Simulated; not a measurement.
Q: These are the eigenvalues of the occupied orbitals of an atom or ion with whole-number occupations (hartree). All-electron calculation, scalar-relativistic Kohn-Sham, PBEsol, spin-unpolarised, spherical densities, finite nucleus; Fermi nuclear charge, rms radius of each element as measured or else 0.836 A^(1/3) + 0.57 fm. Program: a radial shooting solver on a logarithmic mesh with Libxc functionals.

| orbital | eigenvalue |
|---|---|
| 1s | -6240.457 |
| 2s | -1242.365 |
| 2p | -963.1069 |
| 3s | -328.4287 |
| 3p | -253.3593 |
| 3d | -203.1540 |
| 4s | -91.10925 |
| 4p | -66.76187 |
| 4d | -47.63758 |
| 4f | -29.19690 |
| 5s | -22.33627 |
| 5p | -14.34476 |
| 5d | -7.55140 |
| 6s | -3.58551 |
| 6p | -1.60934 |
| 5f | -1.32990 |
| 7s | -0.26894 |
| 6d | -0.16396 |

Which element is it, and in what charge state? The configuration may be excited.

A: Z = 107, bohrium, charge 0: Bh in [Rn] 5f14 6d5 7s2. The list shows which subshells hold electrons but not how many an open one holds; the 1s level, -6240.5 hartree, gives Z - s = 111.7 by -(Z - s)^2/2, which with screening and relativity narrows Z to a few neighbours, and the depths of the outer levels then fix element, charge and occupations together.

Cost: the calculation behind this took 0.11 s of wall time on one thread (processor not recorded).
